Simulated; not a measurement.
Sb II, 50 electrons, occupied as [Kr] 4d10 5s2 5p2. Calculated with a radial shooting solver on a logarithmic mesh with Libxc functionals: scalar-relativistic Kohn-Sham, exchange-only r2SCAN, spin-unpolarised, spherical densities, finite nucleus; meta-GGA in the generalised Kohn-Sham scheme; Fermi nuclear charge, rms radius 4.6802 fm.

Normalised radial functions P(r) = r R(r), r in bohr:

```
   r/bohr * 3p, o 4d, + 5s (the largest magnitude, 1.89, reaches the edge; | marks zero, & curves that meet)
0.0009833                             &
 0.001312                             &
 0.001749                             &
 0.002333                             &+
 0.003137                             &+
 0.004184                             &+
  0.00558                             o&
 0.007442                             o&
 0.009926                             o+*
  0.01324                             o+ *
  0.01766                             o+   *
  0.02355                             o+     *
  0.03166                             &         *
  0.04223                            +|o           *
  0.05633                           + | o            *
  0.07513                           + |  o           *
   0.1002                           + |    o    *
   0.1336                             &      o
   0.1782               *             | +     o
   0.2377    *                        |   +  o
   0.3196  *                          | + o
   0.4263         *                o+ |
   0.5686                  o*    +    |
   0.7584              o          +*  |
    1.011              o             *|+
    1.349                   o         *       +
    1.799                       o     *          +
      2.4                           o *         +
    3.227                            o*     +
    4.303                             & +
     5.74                             &+
    7.656                             &
```

3p: eigenvalue -766.69 eV, 1 radial node at r = 0.132 bohr, <r> = 0.328 bohr, 90 % of the charge inside 0.493 bohr. 4d: eigenvalue -41.919 eV, 1 radial node at r = 0.376 bohr, <r> = 1.03 bohr, 90 % of the charge inside 1.58 bohr. 5s: eigenvalue -20.052 eV, 4 radial nodes at r = 0.0354, 0.141, 0.378, 0.949 bohr, <r> = 2.20 bohr, 90 % of the charge inside 3.24 bohr.

Timing: the calculation behind this needed 0.09 s of wall time on one thread (processor not recorded).
